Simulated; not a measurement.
Consider the isomerisation: `C[CH2][Zn][F]` → `C[CH](F)[ZnH]`.

Program: an electronic-structure code. Geometries: PBE0-D4/def2-TZVP. ΔE: electronic, gas phase. CCSD(T)/CBS adds triple-zeta CCSD(T) − MP2 to the extrapolated MP2 energy (def2 sets, frozen cores). DFT in def2-TZVPP. Scalar relativity is left out up to krypton. One conformer a species, not always the lowest.

Task: Is it downhill or uphill in electronic energy at CCSD(T)/CBS, and by how much? (Best estimate.)

Result: the program gave: Uphill: ΔE = +1.96 eV.

Task: What do these levels give: PBE0-D4, PBE, PBE0, CCSD/def2-TZVPP, CCSD(T)/def2-TZVPP, SCS-MP2/def2-QZVPP? (Estimate.)

Result: Computed: PBE0-D4 1.79, PBE 1.78, PBE0 1.80, CCSD/def2-TZVPP 1.87, CCSD(T)/def2-TZVPP 1.86, SCS-MP2/def2-QZVPP 2.01 eV.

Largest T1 diagnostic among the species: 0.015.

In def2-TZVPP, CCSD(T) changes the Hartree–Fock value by +0.04 eV (the triples alone add −0.01 eV) and MP2 by +0.19 eV.

Wall times of runs on species here (9 atoms): PBE0-D4/def2-TZVPP single point (2 runs), 2.6 to 2.8 s each; PBE0-D4/def2-TZVP vibrational analysis, 99 s. They ran on 4 threads of AMD EPYC 7R43 or Arm Neoverse V1. The hosts were shared with other jobs. The program was a development build.
